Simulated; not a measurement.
Nudged elastic band run: F$_{3}$H$_{5}$Si$_{2}$

Input:

```yaml
crystal:
  periodic: [false, false, false]
  atoms:
    - { symbol: Si, position_ang: [0.398238, -0.294268, 0.089169] }
    - { symbol: Si, position_ang: [0.227969, -0.265321, 2.418243] }
    - { symbol: H, position_ang: [-0.96818, -1.072818, 2.831871] }
    - { symbol: H, position_ang: [1.480187, -0.868876, 2.988167] }
    - { symbol: H, position_ang: [0.084971, 1.156558, 2.879041] }
    - { symbol: F, position_ang: [1.6834, 0.551793, -0.429821] }
    - { symbol: F, position_ang: [-0.911043, 0.348086, -0.634911] }
    - { symbol: F, position_ang: [0.557018, -1.805102, -0.484273] }
    - { symbol: H, position_ang: [-2.627849, 1.047922, 0.969732] }
    - { symbol: H, position_ang: [-3.057311, 1.212026, 1.586281] }
basis:
  gaussian: { orbitals: def2-SVP }
hamiltonian:
  xc: pbe
neb:
  order_check: false
  images: 9
  f_tol: 0.05
  max_iterations: 60
  final_atoms:
    - { symbol: Si, position_ang: [-0.54682259, 0.4329453, -0.91749741] }
    - { symbol: Si, position_ang: [-0.10848807, -0.39242857, 3.34665767] }
    - { symbol: H, position_ang: [-0.4704673, -0.90959934, 4.71122252] }
    - { symbol: H, position_ang: [1.32399203, -0.73072749, 3.05040901] }
    - { symbol: H, position_ang: [-0.29361684, 1.09850167, 3.32179027] }
    - { symbol: F, position_ang: [0.48224724, 0.7020217, 0.30324729] }
    - { symbol: F, position_ang: [0.32294462, 0.07960233, -2.23012821] }
    - { symbol: F, position_ang: [-1.43889141, -0.85999733, -0.54213325] }
    - { symbol: H, position_ang: [-1.40037652, 1.61665607, -1.15084756] }
    - { symbol: H, position_ang: [-1.00312116, -1.02697434, 2.32077867] }
  initial_path:
    images:
      - { positions_ang: [[0.398238, -0.294268, 0.089169], [0.227969, -0.265321, 2.418243], [-0.96818, -1.072818, 2.831871], [1.480187, -0.868876, 2.988167], [0.084971, 1.156558, 2.879041], [1.6834, 0.551793, -0.429821], [-0.911043, 0.348086, -0.634911], [0.557018, -1.805102, -0.484273], [-2.627849, 1.047922, 0.969732], [-3.057311, 1.212026, 1.586281]] }
      - { positions_ang: [[0.32378027, -0.22865375, 0.07281394], [0.17586816, -0.20532369, 2.44994001], [-1.03571025, -0.96085663, 2.87258773], [1.39650466, -0.85202732, 3.00842131], [0.09061191, 1.20567259, 2.91665523], [1.65232961, 0.48090552, -0.44147815], [-0.89840564, 0.52676672, -0.61643656], [0.33269344, -1.71164034, -0.49446353], [-2.4316878, 0.80971298, 0.88068867], [-2.73858434, 0.94544392, 1.56477036]] }
      - { positions_ang: [[0.24932254, -0.1630395, 0.05645889], [0.12376731, -0.14532639, 2.48163701], [-1.10324051, -0.84889526, 2.91330446], [1.31282232, -0.83517863, 3.02867563], [0.09625281, 1.25478717, 2.95426945], [1.62125922, 0.41001805, -0.45313531], [-0.88576828, 0.70544743, -0.59796212], [0.10836887, -1.61817868, -0.50465407], [-2.2355266, 0.57150396, 0.79164533], [-2.41985769, 0.67886184, 1.54325972]] }
      - { positions_ang: [[0.17486482, -0.09742525, 0.04010383], [0.07166647, -0.08532908, 2.51333402], [-1.17077076, -0.73693389, 2.9540212], [1.22913998, -0.81832995, 3.04892994], [0.10189372, 1.30390176, 2.99188368], [1.59018883, 0.33913057, -0.46479246], [-0.87313092, 0.88412815, -0.57948769], [-0.11595569, -1.52471701, -0.5148446], [-2.0393654, 0.33329494, 0.702602], [-2.10113103, 0.41227975, 1.52174909]] }
      - { positions_ang: [[0.10040709, -0.03181099, 0.02374878], [0.01956562, -0.02533177, 2.54503103], [-1.23830102, -0.62497252, 2.99473793], [1.14545764, -0.80148127, 3.06918425], [0.10753463, 1.35301635, 3.02949791], [1.55911845, 0.2682431, -0.47644962], [-0.86049357, 1.06280887, -0.56101325], [-0.34028025, -1.43125535, -0.52503514], [-1.8432042, 0.09508592, 0.61355867], [-1.78240438, 0.14569767, 1.50023845]] }
      - { positions_ang: [[0.02594936, 0.03380326, 0.00739372], [-0.03253522, 0.03466554, 2.57672803], [-1.30583127, -0.51301115, 3.03545466], [1.06177529, -0.78463258, 3.08943856], [0.11317554, 1.40213093, 3.06711213], [1.52804806, 0.19735562, -0.48810677], [-0.84785621, 1.24148958, -0.54253881], [-0.56460482, -1.33779369, -0.53522567], [-1.647043, -0.1431231, 0.52451533], [-1.46367772, -0.12088441, 1.47872781]] }
      - { positions_ang: [[-0.08860503, 0.11363167, -0.17758451], [-0.04772579, -0.05075328, 2.73071396], [-1.13875848, -0.59232878, 3.37060823], [1.11421864, -0.77385157, 3.08163265], [0.03181706, 1.34140508, 3.11804776], [1.31888789, 0.29828884, -0.32983596], [-0.61369604, 1.00911213, -0.88005669], [-0.73946214, -1.24223442, -0.53660719], [-1.5977097, 0.20883273, 0.18944275], [-1.37156641, -0.3021024, 1.64713798]] }
      - { positions_ang: [[-0.20315942, 0.19346008, -0.36256273], [-0.06291636, -0.13617211, 2.88469989], [-0.97168568, -0.67164642, 3.70576181], [1.16666199, -0.76307055, 3.07382674], [-0.04954141, 1.28067923, 3.16898339], [1.10972773, 0.39922205, -0.17156515], [-0.37953588, 0.77673468, -1.21757457], [-0.91431945, -1.14667515, -0.5379887], [-1.54837641, 0.56078857, -0.14562983], [-1.2794551, -0.48332038, 1.81554815]] }
      - { positions_ang: [[-0.31771381, 0.27328848, -0.54754096], [-0.07810693, -0.22159093, 3.03868581], [-0.80461289, -0.75096406, 4.04091538], [1.21910533, -0.75228953, 3.06602083], [-0.13089989, 1.21995338, 3.21991901], [0.90056757, 0.50015527, -0.01329433], [-0.14537571, 0.54435723, -1.55509245], [-1.08917677, -1.05111587, -0.53937022], [-1.49904311, 0.9127444, -0.48070241], [-1.18734379, -0.66453837, 1.98395832]] }
      - { positions_ang: [[-0.4322682, 0.35311689, -0.73251919], [-0.0932975, -0.30700975, 3.19267174], [-0.6375401, -0.8302817, 4.37606895], [1.27154868, -0.74150851, 3.05821492], [-0.21225836, 1.15922753, 3.27085464], [0.6914074, 0.60108848, 0.14497648], [0.08878446, 0.31197978, -1.89261033], [-1.26403409, -0.9555566, -0.54075173], [-1.44970981, 1.26470023, -0.81577498], [-1.09523248, -0.84575635, 2.15236849]] }
      - { positions_ang: [[-0.54682259, 0.4329453, -0.91749741], [-0.10848807, -0.39242857, 3.34665767], [-0.4704673, -0.90959934, 4.71122252], [1.32399203, -0.73072749, 3.05040901], [-0.29361684, 1.09850167, 3.32179027], [0.48224724, 0.7020217, 0.30324729], [0.32294462, 0.07960233, -2.23012821], [-1.43889141, -0.85999733, -0.54213325], [-1.40037652, 1.61665607, -1.15084756], [-1.00312116, -1.02697434, 2.32077867]] }
```

Launched with:

```bash
$ dft run input.yaml --threads 2 --pin off --max-ram 3072MiB --backend cpu --events-out ev --progress --plain --runs-dir out
```

Output, in part (warnings, iteration lines, the closing report on the highest movable image, with atoms numbered from 0):

```
NEB end point (image 0): max|allowed force component| = 1.092e-2 eV/Å (the criterion of neb.relax_end_points is 1.000e-2)
NEB end point (image 10): max|allowed force component| = 1.459e-2 eV/Å (the criterion of neb.relax_end_points is 1.000e-2)
NEB iter   1: max|band force component| = 1.056e2 eV/Å  barrier→ = 26.4971 eV  barrier← = 26.7179 eV  Δτ_max = 0.2000 Å  (304 SCF iters)
NEB iter   2: max|band force component| = 2.012e1 eV/Å  barrier→ = 5.7836 eV  barrier← = 6.0044 eV  Δτ_max = 0.2000 Å  (281 SCF iters)
NEB iter   3: max|band force component| = 1.248e1 eV/Å  barrier→ = 3.1530 eV  barrier← = 3.3738 eV  Δτ_max = 0.2000 Å  (255 SCF iters)
NEB iter   4: max|band force component| = 5.185e0 eV/Å  barrier→ = 2.3024 eV  barrier← = 2.5232 eV  Δτ_max = 0.2000 Å  (269 SCF iters)
NEB iter   5: max|band force component| = 2.516e0 eV/Å  barrier→ = 2.7505 eV  barrier← = 2.9713 eV  Δτ_max = 0.2000 Å  (273 SCF iters)
NEB iter   6: max|band force component| = 2.615e0 eV/Å  barrier→ = 3.0431 eV  barrier← = 3.2639 eV  Δτ_max = 0.1013 Å  (260 SCF iters)
NEB iter   7: max|band force component| = 1.417e0 eV/Å  barrier→ = 2.7797 eV  barrier← = 3.0005 eV  Δτ_max = 0.1009 Å  (249 SCF iters)
NEB iter   8: max|band force component| = 1.165e0 eV/Å  barrier→ = 2.4395 eV  barrier← = 2.6603 eV  Δτ_max = 0.0976 Å  (252 SCF iters)
NEB iter   9: max|band force component| = 6.218e-1 eV/Å  barrier→ = 2.2273 eV  barrier← = 2.4481 eV  Δτ_max = 0.1006 Å  (250 SCF iters)
NEB iter  10: max|band force component| = 7.553e-1 eV/Å  barrier→ = 2.0317 eV  barrier← = 2.2525 eV  Δτ_max = 0.1011 Å  (248 SCF iters)
NEB iter  11: max|band force component| = 7.789e-1 eV/Å  barrier→ = 1.8879 eV  barrier← = 2.1087 eV  Δτ_max = 0.2000 Å  (251 SCF iters)
NEB iter  12: max|band force component| = 7.693e-1 eV/Å  barrier→ = 1.9089 eV  barrier← = 2.1297 eV  Δτ_max = 0.1997 Å  (252 SCF iters)
NEB iter  13: max|band force component| = 1.093e0 eV/Å  barrier→ = 1.7352 eV  barrier← = 1.9560 eV  Δτ_max = 0.1006 Å  (259 SCF iters)
NEB iter  14: max|band force component| = 5.087e-1 eV/Å  barrier→ = 1.6098 eV  barrier← = 1.8306 eV  Δτ_max = 0.1983 Å  (244 SCF iters)
NEB iter  15: max|band force component| = 1.124e0 eV/Å  barrier→ = 1.4796 eV  barrier← = 1.7004 eV  CI = image 5  Δτ_max = 0.2000 Å  (242 SCF iters)
NEB iter  16: max|band force component| = 1.365e0 eV/Å  barrier→ = 1.9544 eV  barrier← = 2.1752 eV  CI = image 5  Δτ_max = 0.1401 Å  (247 SCF iters)
NEB iter  17: max|band force component| = 1.309e0 eV/Å  barrier→ = 2.4806 eV  barrier← = 2.7014 eV  CI = image 5  Δτ_max = 0.2000 Å  (260 SCF iters)
NEB iter  18: max|band force component| = 5.705e-1 eV/Å  barrier→ = 2.5132 eV  barrier← = 2.7340 eV  CI = image 5  Δτ_max = 0.1861 Å  (254 SCF iters)
NEB iter  19: max|band force component| = 3.601e-1 eV/Å  barrier→ = 2.4921 eV  barrier← = 2.7129 eV  CI = image 5  Δτ_max = 0.1581 Å  (244 SCF iters)
NEB iter  20: max|band force component| = 1.795e-1 eV/Å  barrier→ = 2.4864 eV  barrier← = 2.7072 eV  CI = image 5  Δτ_max = 0.0262 Å  (242 SCF iters)
NEB iter  21: max|band force component| = 1.255e-1 eV/Å  barrier→ = 2.4840 eV  barrier← = 2.7048 eV  CI = image 5  Δτ_max = 0.0256 Å  (248 SCF iters)
NEB iter  22: max|band force component| = 7.415e-2 eV/Å  barrier→ = 2.4834 eV  barrier← = 2.7042 eV  CI = image 5  Δτ_max = 0.0192 Å  (233 SCF iters)
NEB iter  23: max|band force component| = 3.459e-2 eV/Å  barrier→ = 2.4831 eV  barrier← = 2.7039 eV  CI = image 5  Δτ_max = 0.0000 Å  (470 SCF iters)
Total energy: -23961.19153610 eV, -880.5575474729 hartree
Atom 0 at    -0.345725     0.009335     0.047922 Å, force     0.021232     0.018192     0.018099 eV/Å
Atom 1 at    -0.032836     0.038105     2.634982 Å, force    -0.006000     0.006426    -0.003411 eV/Å
Atom 2 at    -1.192153    -0.221228     3.565481 Å, force    -0.004396     0.000679     0.002586 eV/Å
Atom 3 at     1.006895    -1.025935     2.818850 Å, force     0.005472    -0.007465    -0.000230 eV/Å
Atom 4 at     0.498447     1.420776     2.866904 Å, force     0.003654     0.004920    -0.000215 eV/Å
Atom 5 at     1.265811     0.336514     0.220302 Å, force    -0.031696    -0.015323     0.001102 eV/Å
Atom 6 at    -0.779802     1.358490    -0.743946 Å, force    -0.001495    -0.011409    -0.006672 eV/Å
Atom 7 at    -0.233191    -1.409637    -0.730588 Å, force     0.005957     0.004455    -0.018973 eV/Å
Atom 8 at    -1.980536    -0.305689     0.276855 Å, force    -0.000862    -0.002207    -0.006349 eV/Å
Atom 9 at    -1.339511    -0.190731     1.256738 Å, force     0.008135     0.001733     0.014062 eV/Å
Dipole moment:    -0.198518    -0.041606     0.459217 e Å
```

It converged. Neighbouring images differ by up to 2.1 eV, so the band resolves the path poorly. A vibrational analysis at the climbing image gives one clearly imaginary mode, 1261i cm⁻¹: a first-order saddle point. The orbitals stay closed-shell, which can raise the energy where a bond breaks towards radicals; this wasn't checked here.

Final band (atoms are numbered from 1 in the order of the input):

| image | path coordinate (Å) | energy (kcal/mol) | Si1–Si2 (Å) | H9–H10 (Å) | Si1–H9 (Å) |
| --- | --- | --- | --- | --- | --- |
| 0 | 0.00 | 0.0 | 2.34 | 0.77 | 3.43 |
| 1 | 1.08 | 0.2 | 2.33 | 0.77 | 3.50 |
| 2 | 2.16 | 0.4 | 2.33 | 0.77 | 3.36 |
| 3 | 3.24 | 1.3 | 2.34 | 0.77 | 3.01 |
| 4 | 4.32 | 9.9 | 2.36 | 0.77 | 2.42 |
| 5 | 5.40 | 57.3 | 2.61 | 1.18 | 1.68 |
| 6 | 6.69 | 8.8 | 3.36 | 1.80 | 1.48 |
| 7 | 7.98 | -4.4 | 4.06 | 2.44 | 1.48 |
| 8 | 9.26 | -4.9 | 4.27 | 3.11 | 1.48 |
| 9 | 10.55 | -5.0 | 4.18 | 3.53 | 1.48 |
| 10 | 11.84 | -5.1 | 4.37 | 4.38 | 1.48 |

Time of the run: 6.2 min on 2 threads of Arm Neoverse V1, with other jobs on the host, peak memory 0.14 GiB.
